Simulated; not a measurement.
CrC32N8ClF16⁺, that is CrCl hexadecafluorophthalocyanine with one electron fewer. Total charge 1; quintet. Geometry PBE-D4/def2-SVP, that of the neutral quartet; atoms count from 1.

```xyz
58

F     4.584    2.353   -5.939
C     4.046    2.258   -4.723
C     4.538    3.091   -3.692
F     5.524    3.944   -3.969
C     4.003    3.028   -2.392
F     4.492    3.829   -1.450
C     2.971    2.112   -2.150
C     2.477    1.276   -3.186
C     3.006    1.341   -4.480
F     2.571    0.577   -5.478
C     1.420    0.464   -2.596
N     0.729   -0.437   -3.276
C    -0.241   -1.167   -2.748
N    -0.702   -1.143   -1.443
C    -1.724   -2.068   -1.313
N    -2.424   -2.352   -0.226
C    -2.236   -1.756    0.942
N    -1.313   -0.771    1.249
C    -1.452   -0.430    2.584
N    -0.758    0.467    3.265
C     0.208    1.201    2.736
N     0.669    1.177    1.430
C     1.691    2.102    1.301
N     2.396    2.382    0.215
C     2.204    1.790   -0.954
N     1.281    0.805   -1.261
C     1.895    2.767    2.581
C     2.778    3.773    2.993
F     3.667    4.332    2.177
C     2.713    4.202    4.332
F     3.535    5.154    4.770
C     1.781    3.636    5.233
F     1.756    4.074    6.491
C     0.891    2.628    4.818
F     0.029    2.124    5.695
C     0.960    2.199    3.486
C    -2.526   -1.225    3.167
C    -3.075   -1.269    4.455
F    -2.643   -0.501    5.451
C    -4.130   -2.170    4.692
F    -4.682   -2.250    5.902
C    -4.622   -3.003    3.660
F    -5.622   -3.840    3.932
C    -4.072   -2.955    2.366
F    -4.564   -3.753    1.424
C    -3.020   -2.061    2.132
C    -1.945   -2.715   -2.600
C    -2.848   -3.700   -3.019
F    -3.739   -4.255   -2.204
C    -2.798   -4.113   -4.363
F    -3.635   -5.050   -4.807
C    -1.866   -3.547   -5.265
F    -1.856   -3.969   -6.528
C    -0.961   -2.554   -4.844
F    -0.102   -2.047   -5.722
C    -1.009   -2.147   -3.505
Cr    0.145   -0.152    0.054
Cl    1.604   -1.689    0.597
```

Single mean-field runs in def2-SVP are fitted with def2-universal-jkfit.

Q: Estimate the Mulliken populations from the PBE0/def2-SVP orbitals of the program.

A: 
| atom | charge (e) | spin (α − β) | d electrons |
| --- | --- | --- | --- |
| F1 | -0.15 | 0.00 | – |
| C2 | 0.18 | 0.01 | – |
| C3 | 0.18 | 0.01 | – |
| F4 | -0.15 | 0.00 | – |
| C5 | 0.25 | 0.06 | – |
| F6 | -0.14 | 0.01 | – |
| C7 | -0.05 | -0.04 | – |
| C8 | -0.05 | -0.04 | – |
| C9 | 0.25 | 0.06 | – |
| F10 | -0.14 | 0.01 | – |
| C11 | 0.24 | 0.17 | – |
| N12 | -0.09 | -0.08 | – |
| C13 | 0.24 | 0.17 | – |
| N14 | -0.47 | -0.12 | – |
| C15 | 0.24 | 0.17 | – |
| N16 | -0.09 | -0.08 | – |
| C17 | 0.24 | 0.17 | – |
| N18 | -0.47 | -0.12 | – |
| C19 | 0.24 | 0.17 | – |
| N20 | -0.09 | -0.08 | – |
| C21 | 0.24 | 0.17 | – |
| N22 | -0.47 | -0.12 | – |
| C23 | 0.24 | 0.17 | – |
| N24 | -0.09 | -0.08 | – |
| C25 | 0.24 | 0.17 | – |
| N26 | -0.47 | -0.12 | – |
| C27 | -0.05 | -0.04 | – |
| C28 | 0.25 | 0.06 | – |
| F29 | -0.14 | 0.01 | – |
| C30 | 0.18 | 0.01 | – |
| F31 | -0.15 | 0.00 | – |
| C32 | 0.18 | 0.01 | – |
| F33 | -0.15 | 0.00 | – |
| C34 | 0.25 | 0.06 | – |
| F35 | -0.14 | 0.01 | – |
| C36 | -0.05 | -0.04 | – |
| C37 | -0.05 | -0.04 | – |
| C38 | 0.25 | 0.06 | – |
| F39 | -0.14 | 0.01 | – |
| C40 | 0.18 | 0.01 | – |
| F41 | -0.15 | 0.00 | – |
| C42 | 0.18 | 0.01 | – |
| F43 | -0.15 | 0.00 | – |
| C44 | 0.25 | 0.06 | – |
| F45 | -0.14 | 0.01 | – |
| C46 | -0.05 | -0.04 | – |
| C47 | -0.05 | -0.04 | – |
| C48 | 0.25 | 0.06 | – |
| F49 | -0.14 | 0.01 | – |
| C50 | 0.18 | 0.01 | – |
| F51 | -0.15 | 0.00 | – |
| C52 | 0.18 | 0.01 | – |
| F53 | -0.15 | 0.00 | – |
| C54 | 0.25 | 0.06 | – |
| F55 | -0.14 | 0.01 | – |
| C56 | -0.05 | -0.04 | – |
| Cr57 | 0.80 | 3.12 | 4.40 |
| Cl58 | -0.18 | -0.02 | – |
Mulliken values depend strongly on the basis.

Q: Where does the spin sit?

A: Summed by element: F 0.08, C 1.63, N -0.81, Cr 3.12, Cl -0.02, of 4 unpaired in all. Largest on single atoms: Cr57 3.12, C11 0.17, C25 0.17.

Q: And the Mayer bond orders between heavy atoms (over 0.3, the first 40 of 69)?

A: N14–Cr57 0.55 (1.98 Å); N18–Cr57 0.55 (1.98 Å); N22–Cr57 0.55 (1.98 Å); N26–Cr57 0.55 (1.98 Å); Cr57–Cl58 1.20 (2.19 Å); F1–C2 1.14 (1.33 Å); C2–C3 1.28 (1.41 Å); C2–C9 1.24 (1.41 Å); C3–F4 1.14 (1.33 Å); C3–C5 1.24 (1.41 Å); C5–F6 1.20 (1.33 Å); C5–C7 1.26 (1.40 Å); C7–C8 1.36 (1.42 Å); C7–C25 1.06 (1.46 Å); C8–C9 1.26 (1.40 Å); C8–C11 1.06 (1.46 Å); C9–F10 1.20 (1.33 Å); C11–N12 1.58 (1.32 Å); C11–N26 1.19 (1.38 Å); N12–C13 1.58 (1.32 Å); C13–N14 1.19 (1.38 Å); C13–C56 1.06 (1.46 Å); N14–C15 1.19 (1.38 Å); C15–N16 1.58 (1.32 Å); C15–C47 1.06 (1.46 Å); N16–C17 1.58 (1.32 Å); C17–N18 1.19 (1.38 Å); C17–C46 1.06 (1.46 Å); N18–C19 1.19 (1.38 Å); C19–N20 1.58 (1.32 Å); C19–C37 1.06 (1.46 Å); N20–C21 1.58 (1.32 Å); C21–N22 1.19 (1.38 Å); C21–C36 1.06 (1.46 Å); N22–C23 1.19 (1.38 Å); C23–N24 1.58 (1.32 Å); C23–C27 1.06 (1.46 Å); N24–C25 1.58 (1.32 Å); C25–N26 1.19 (1.38 Å); C27–C28 1.26 (1.40 Å).
